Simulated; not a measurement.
Correlation energies from several functionals, in hartree. Species: Md98+ [He] 2s1; S13+ [He] 2s1; Tc [Kr] 4d5 5s2. All-electron calculation, non-relativistic Kohn-Sham, PBE, spin-polarised, spherical densities, point nucleus. Program: a radial shooting solver on a logarithmic mesh with Libxc functionals. Every spin shell is full or empty, so the densities are truly spherical. Functionals are evaluated on that one density, not self-consistently.

| functional | Md98+ | S13+ | Tc |
|---|---|---|---|
| PW92 | -0.42029 | -0.27692 | -3.9374 |
| VWN5 | -0.42072 | -0.27794 | -3.9554 |
| PZ | -0.42119 | -0.27658 | -3.9298 |
| Wigner | -0.12009 | -0.11767 | -2.1822 |
| Chachiyo | -0.41771 | -0.27353 | -3.8782 |
| PBE | -0.058655 | -0.058618 | -2.1461 |
| LYP | -0.097319 | -0.087148 | -2.0792 |
| P86 | -0.37317 | -0.11867 | -2.4447 |
| PW91 | -0.10126 | -0.079211 | -2.3253 |
| AM05 | -0.36801 | -0.24252 | -3.6544 |
| TPSS | -0.057305 | -0.056932 | -2.1482 |
| revTPSS | -0.059048 | -0.059032 | -2.1790 |
| SCAN | -0.063731 | -0.060489 | -2.1605 |
| r2SCAN | -0.063879 | -0.060618 | -2.1775 |
| Tao-Mo | -0.041683 | -0.041322 | -2.0637 |

Cost: 3 timed runs behind this needed 0.1 to 0.3 s of wall time each, on one thread (processor not recorded).
